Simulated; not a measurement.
`[NH2][Al]([SiH3])[CH2][SiH3]` + `OC[TeH]` → `[SiH3]OC[TeH]` + `[NH2][AlH][CH2][SiH3]`  (cleavage of the Si–Al bond)

Isolated molecules relaxed with PBE0-D4/def2-TZVP; ΔE leaves out vibrations. CCSD(T)/CBS adds triple-zeta CCSD(T) − MP2 to the extrapolated MP2 energy (def2 sets, frozen cores). Functionals use def2-TZVPP. Elements past krypton have def2 core potentials. For Te outer-core shells are correlated without core-valence functions, which leaves a few kJ/mol of doubt a bond. One conformer a species, not always the lowest.

```
                       species  ωB97M-V energy (Eh)
`[NH2][Al]([SiH3])[CH2][SiH3]`           -920.27284
                     `OC[TeH]`           -383.70828
               `[SiH3]OC[TeH]`           -674.41690
       `[NH2][AlH][CH2][SiH3]`           -629.59485
```

Problem. Work out ΔE.

Solution. ΔE = (-674.41690) + (-629.59485) − (-920.27284) − (-383.70828) = -0.03063 Eh = -80.4 kJ/mol. CCSD(T)/CBS gives -75.9 kJ/mol.

Largest T1 diagnostic among the species: 0.012.

From PBE to PBE0 (25 % exact exchange), in def2-TZVPP and without D4, ΔE moves by −7.0 kJ/mol. The D4 term adds −4.5 kJ/mol with B3LYP and −2.1 kJ/mol with PBE0; it sums over pairs of atoms, weighted by their polarisabilities, and B3LYP, whose exchange is more repulsive, gets the larger term. In def2-TZVPP, CCSD(T) changes the Hartree–Fock value by +19.3 kJ/mol (the triples alone add +2.3 kJ/mol) and MP2 changes it by +8.8 kJ/mol.

B3LYP here is the variant with VWN-RPA as its local correlation; programs differ in this.

Wall times of runs on species here (7 to 15 atoms): PBE0-D4/def2-TZVPP single point (4 runs), 2.3 to 3.6 s each on 2 to 4 threads, plus one NVIDIA H100 GPU for one of the runs; PBE0-D4/def2-TZVP relaxation (4 runs), 19 s to 3.1 min each on 2 to 4 threads, plus one NVIDIA H100 GPU for one of the runs. They ran on various AMD EPYC and Arm Neoverse processors. The hosts and some GPUs were shared, and the program was a development build.
